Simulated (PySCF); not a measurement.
Relativistic effects on the NMR shieldings of Ag(CO)F ([O+]#[C-]->[Ag][F], CAgFO)

Geometry:
```tsv
atom	x (Å)	y (Å)	z (Å)
Ag1	0.038	-0.019	-0.784
C2	-0.007	-0.022	1.170
O3	-0.031	-0.028	2.297
F4	0.083	-0.021	-2.713
```

[PySCF 2.14 with density-fitted X2C routines: GIAO shieldings; PBE0/pcJ-1 (dyall-v2z on Ag), gas phase, Gaussian nuclear model, structure from PBE0-D3(BJ)/def2-SVP]

Isotropic shieldings, non-relativistic:
```
atoms  σ (ppm)
  Ag1     3119
   F4    384.5
   O3    -57.5
   C2      6.0
```

Task: How do these values change with scalar relativity and with spin–orbit coupling?

Result: 
```tsv
atoms	place against the nearest atom past Zn	scalar change	spin change	σ, full (ppm)
Ag1	itself	-16	+748	3851
F4	bonded	-6.5	+3.6	381.6
O3	2 bonds away	+6.7	+2.6	-48.2
C2	bonded	+0.9	-2.1	4.8
```

Scalar change: spin-free X2C less non-relativistic. Spin change: spin–orbit X2C less spin-free X2C; at a heavy nucleus it also holds the spin-dependent field terms, which shield all compounds of the element alike (a few ppm at F already). At C2 (bonded): deshielded by 2.1 ppm, so its chemical shift rises against a spin-free estimate.

Task: How much does spin–orbit coupling lower the total energy, and what happens to the HOMO–LUMO gap?

Result: With screened-nuclear spin–orbit coupling the energy falls by 15.0 eV, nearly all of it in the cores of the heavy atoms; the gap goes from 5.85 to 5.81 eV.

Run times: 3 timed runs behind this (PBE0/pcJ-1 Ag:dyall-v2z NMR shielding; inputs of 4 atoms) took 18 to 66 s of wall time each, on one thread of Intel Xeon Platinum 8375C. The hosts were shared with other jobs, which can slow a run.
